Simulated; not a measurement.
The polonium ion Po4+, configuration [Hg].

Method: Dirac Kohn-Sham, revPBE, spin-unpolarised, spherical densities, point nucleus; computed with a radial shooting solver on a logarithmic mesh with Libxc functionals.

Energy parts (hartree):
| part | energy |
|---|---|
| total | -22244.9901 |
| kinetic | 26148.6293 |
| electron-nucleus | -56391.1782 |
| Hartree | 8403.9284 |
| exchange-correlation | -406.3696 |

Orbitals (lengths in bohr, moments of r in powers of bohr):
orbital  occ.  eigenvalue (hartree)       <r^4>      <r>   <1/r>      <r^2>  small-component weight
1s1/2       2             -3423.494   3.130e-07  0.01553   105.4  0.0003352                1.03e-01
2s1/2       2             -618.5258  0.00004440  0.06464   26.16   0.005014                2.40e-02
2p1/2       2             -594.4631  0.00002605  0.05291   26.08   0.003517                2.40e-02
2p3/2       4             -504.1718  0.00004326  0.06208   20.52   0.004695                2.10e-02
3s1/2       2             -151.2333    0.001597   0.1681   9.581    0.03246                8.10e-03
3p1/2       2             -140.3785    0.001378   0.1587   9.484    0.02944                8.04e-03
3p3/2       4             -120.0910    0.002000   0.1754   8.026    0.03573                7.15e-03
3d3/2       4             -102.4267    0.001301   0.1521   7.927    0.02715                7.04e-03
3d5/2       6             -98.14428    0.001452   0.1571   7.608    0.02885                6.80e-03
4s1/2       2             -36.32606     0.03439   0.3698   4.077     0.1545                2.82e-03
4p1/2       2             -31.58881     0.03602   0.3704   3.965     0.1562                2.72e-03
4p3/2       4             -26.55600     0.05121   0.4052   3.462     0.1866                2.38e-03
4d3/2       4             -18.88261     0.05783   0.4079   3.269     0.1921                2.17e-03
4d5/2       6             -17.94370     0.06410   0.4189   3.158     0.2023                2.09e-03
4f5/2       6              -7.96520     0.08900   0.4260   2.837     0.2160                1.73e-03
5s1/2       2              -7.79152      0.7694   0.8098   1.720     0.7343                7.90e-04
4f7/2       8              -7.74545     0.09403   0.4320   2.794     0.2221                1.70e-03
5p1/2       2              -6.12559       1.008   0.8589   1.600     0.8304                7.01e-04
5p3/2       4              -5.12752       1.483   0.9453   1.416      1.006                5.92e-04
5d3/2       4              -2.77406       3.461    1.136   1.156      1.476                4.10e-04
5d5/2       6              -2.64458       3.920    1.171   1.116      1.570                3.87e-04
6s1/2       2              -1.97220       22.30    1.884  0.6904      3.954                1.66e-04

The highest occupied level is 6s1/2 at -53.666 eV. For comparison, the ionisation energy in NIST's Atomic Spectra Database is 57 eV (theoretical). In exact Kohn-Sham theory the highest level is minus the ionisation energy, but local and semilocal functionals leave it too shallow, through self-interaction and a potential that decays too fast; potentials with the right tail come closer. The density falls to 0.001 e/bohr^3 at r = 3.28 bohr.

The run behind this took 0.23 s of wall time on one thread (processor not recorded).
